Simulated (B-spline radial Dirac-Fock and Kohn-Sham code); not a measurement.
## X-ray form factors of uranium in several charge states

Method: Dirac-Fock orbitals of the configuration average with a finite nucleus. Computed with a radial atomic solver.

Configurations: U¹⁴⁺ [Xe] 4f14 5d10; U¹⁵⁺ [Xe] 4f14 5d9; U¹⁶⁺ [Xe] 4f14 5d8; U¹⁸⁺ [Xe] 4f14 5d6; U²⁰⁺ [Xe] 4f14 5d4. The first column is f₀ of U¹⁴⁺, the others are differences from it.

```
s (Å⁻¹)    U¹⁴⁺  Δ U¹⁵⁺  Δ U¹⁶⁺  Δ U¹⁸⁺  Δ U²⁰⁺
      0  78.000  -1.000  -2.000  -4.000  -6.000
   0.05  77.677  -0.981  -1.963  -3.929  -5.898
    0.1  76.724  -0.926  -1.855  -3.722  -5.599
   0.15  75.190  -0.840  -1.686  -3.397  -5.128
    0.2  73.152  -0.730  -1.470  -2.979  -4.523
   0.25  70.705  -0.605  -1.225  -2.503  -3.828
    0.3  67.955  -0.476  -0.968  -2.001  -3.092
   0.35  65.013  -0.350  -0.718  -1.507  -2.361
    0.4  61.980  -0.234  -0.488  -1.048  -1.676
   0.45  58.946  -0.135  -0.288  -0.645  -1.068
    0.5  55.987  -0.055  -0.125  -0.311  -0.557
    0.6  50.493  +0.046  +0.084  +0.133  +0.142
    0.7  45.729  +0.081  +0.160  +0.311  +0.447
    0.8  41.703  +0.073  +0.148  +0.305  +0.467
    0.9  38.299  +0.045  +0.095  +0.207  +0.334
      1  35.365  +0.015  +0.035  +0.086  +0.154
    1.1  32.765  -0.008  -0.013  -0.015  -0.004
    1.2  30.404  -0.021  -0.042  -0.080  -0.112
    1.4  26.221  -0.026  -0.053  -0.112  -0.176
    1.6  22.697  -0.016  -0.033  -0.074  -0.123
```
